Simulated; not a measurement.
C4H9ClGeO (`CC(C)(C)[O][Ge][Cl]`). Total charge 0; spin multiplicity 1. The geometry is a stationary point of PBE0-D4/def2-TZVP. It is one conformer, not always the lowest.

```xyz
16

C     0.011    1.372   -0.341
C    -0.141   -0.129   -0.150
C     1.125   -0.743    0.426
C    -0.509   -0.799   -1.464
O    -1.241   -0.387    0.734
Ge   -1.782   -0.076    2.373
Cl   -0.139    1.120    3.290
H    -0.920    1.800   -0.719
H     0.802    1.582   -1.066
H     0.269    1.862    0.599
H     1.957   -0.615   -0.270
H     0.981   -1.813    0.593
H     1.393   -0.272    1.372
H    -1.437   -0.379   -1.857
H    -0.651   -1.871   -1.316
H     0.281   -0.651   -2.204
```

What is the dipole moment at r2SCAN/def2-TZVPP? (Best estimate.)

Computed: 1.76 D, with components (-0.20, -0.69, -1.61) D in this frame, pointing from negative to positive charge.

And with PBE, B3LYP, ωB97M-V? (Best estimate.)

Computed: PBE 1.69 D, B3LYP 1.66 D, ωB97M-V 1.65 D.

Give the Mulliken charges with r2SCAN, ωB97M-V, B3LYP in def2-TZVPP. (Best estimate.)

The calculation gave: 
```json
{"atom": "C1", "r2SCAN": "-0.21", "ωB97M-V": "-0.31", "B3LYP": "-0.29"}
{"atom": "C2", "r2SCAN": "0.37", "ωB97M-V": "0.11", "B3LYP": "0.33"}
{"atom": "C3", "r2SCAN": "-0.21", "ωB97M-V": "-0.31", "B3LYP": "-0.29"}
{"atom": "C4", "r2SCAN": "-0.15", "ωB97M-V": "-0.27", "B3LYP": "-0.24"}
{"atom": "O5", "r2SCAN": "-0.42", "ωB97M-V": "-0.39", "B3LYP": "-0.42"}
{"atom": "Ge6", "r2SCAN": "0.50", "ωB97M-V": "0.51", "B3LYP": "0.51"}
{"atom": "Cl7", "r2SCAN": "-0.36", "ωB97M-V": "-0.33", "B3LYP": "-0.36"}
{"atom": "H8", "r2SCAN": "0.05", "ωB97M-V": "0.11", "B3LYP": "0.08"}
{"atom": "H9", "r2SCAN": "0.05", "ωB97M-V": "0.11", "B3LYP": "0.08"}
{"atom": "H10", "r2SCAN": "0.07", "ωB97M-V": "0.12", "B3LYP": "0.10"}
{"atom": "H11", "r2SCAN": "0.05", "ωB97M-V": "0.11", "B3LYP": "0.08"}
{"atom": "H12", "r2SCAN": "0.05", "ωB97M-V": "0.11", "B3LYP": "0.08"}
{"atom": "H13", "r2SCAN": "0.07", "ωB97M-V": "0.12", "B3LYP": "0.10"}
{"atom": "H14", "r2SCAN": "0.05", "ωB97M-V": "0.11", "B3LYP": "0.08"}
{"atom": "H15", "r2SCAN": "0.05", "ωB97M-V": "0.11", "B3LYP": "0.08"}
{"atom": "H16", "r2SCAN": "0.04", "ωB97M-V": "0.09", "B3LYP": "0.07"}
```

B3LYP here is the variant with VWN-RPA as its local correlation; programs differ in this.

Wall-clock times of runs on this molecule (16 atoms): PBE0-D4/def2-TZVPP single point, 6.5 s; B97M-V/def2-TZVPP single point, 9 s; wB97M-V/def2-TZVPP single point, 9 s; PBE0-D4/def2-TZVP relaxation, 13 s; PBE0-D4/def2-TZVP vibrational analysis, 2.3 min. They ran on one NVIDIA H100 GPU, with 4 threads of AMD EPYC 7R13. The hosts and some GPUs were shared with other jobs. The program was a development build.
